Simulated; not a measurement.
Np+, configuration [Rn] 5f5 7p1 (not the ground configuration). Calculated with a radial shooting solver on a logarithmic mesh with Libxc functionals: Dirac Kohn-Sham, PBE, spin-unpolarised, spherical densities, point nucleus; open shells fill j = l - 1/2 first.

Normalised radial functions P(r) = r R(r) (large component), r in bohr:

```
   r/bohr * 6s1/2 (the largest magnitude, 0.985, reaches the edge; | marks zero)
 0.001997                             |  *
 0.002362                             |  *
 0.002772                             |  *
 0.003279                             |  *
 0.003848                             |  *
 0.004552                             |   *
 0.005384                             |   *
 0.006319                             |  *
 0.007474                             |  *
 0.008771                             |  *
  0.01038                             | *
  0.01218                             |*
   0.0144                             *
   0.0169                            *|
  0.01999                           * |
  0.02346                          *  |
  0.02776                        *    |
  0.03257                        *    |
  0.03853                        *    |
  0.04558                         *   |
  0.05349                           * |
  0.06327                             *
  0.07425                             |  *
  0.08784                             |     *
   0.1031                             |       *
   0.1219                             |      *
   0.1431                             |  *
   0.1693                           * |
   0.1986                      *      |
    0.235                   *         |
    0.278                    *        |
   0.3262                         *   |
   0.3859                             |    *
   0.4528                             |           *
   0.5357                             |              *
   0.6286                             |           *
   0.7436                             | *
   0.8726                   *         |
    1.032        *                    |
    1.211  *                          |
    1.433  *                          |
    1.682      *                      |
    1.989             *               |
    2.353                   *         |
    2.761                        *    |
    3.267                           * |
    3.833                            *|
    4.535                             *
    5.321                             *
    6.295                             *
    7.387                             *
    8.738                             *
    10.25                             *
    12.13                             *
    14.24                             *
    16.84                             *
```

6s1/2: eigenvalue -53.720 eV, 5 radial nodes at r = 0.0151, 0.0622, 0.160, 0.352, 0.765 bohr, <r> = 1.45 bohr, 90 % of the charge inside 2.07 bohr.

Cost: the run behind this needed 0.32 s on one thread (processor not recorded).
